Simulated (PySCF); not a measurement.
Constitutional and geometric isomers with formula CH5BN2. All species are isolated molecules in the gas phase. One relaxed conformer stands for each flexible species; it need not be the lowest. Strings in code marks are SMILES.

Quantity: vertical ionisation energy (energy after one electron is removed minus that of the parent at the parent's geometry), in eV.

Level 1: PBE-D3(BJ)/def2-TZVP // B3LYP-D3(BJ)/def2-TZVP (PySCF)
Level 2: PBE/6-31G* // B3LYP-D3(BJ)/def2-TZVP (PySCF)
Level 3: minus the HOMO energy of B3LYP-D3(BJ)/def2-TZVP (PySCF)
Level 4: minus the HOMO energy of SVWN5/6-31G* // B3LYP-D3(BJ)/def2-TZVP (PySCF)

```tsv
species	level 2	level 3	level 4
`B=NCN` (B–N–C–N torsion -12°, N–C–N–H torsion -177°)	8.74	6.74	5.15
`B=C(N)N` (N–C–N–H torsion -64°, N–C–N–H torsion -64°)	6.83	4.85	3.59
`[H]/N=B/NC` (C–N–B–N torsion 81°)	8.51	6.60	5.08
```

Question: What does level 1 give for each, and how far do the other levels lie from it on average?

Answer: 
- `B=NCN` (B–N–C–N torsion -12°, N–C–N–H torsion -177°): 8.97
- `B=C(N)N` (N–C–N–H torsion -64°, N–C–N–H torsion -64°): 7.11
- `[H]/N=B/NC` (C–N–B–N torsion 81°): 8.82
Mean absolute difference from level 1, which has limits of its own, over these rows (drawn at random from the members that have all these levels): level 2 0.272 eV, level 3 2.23 eV, level 4 3.69 eV.
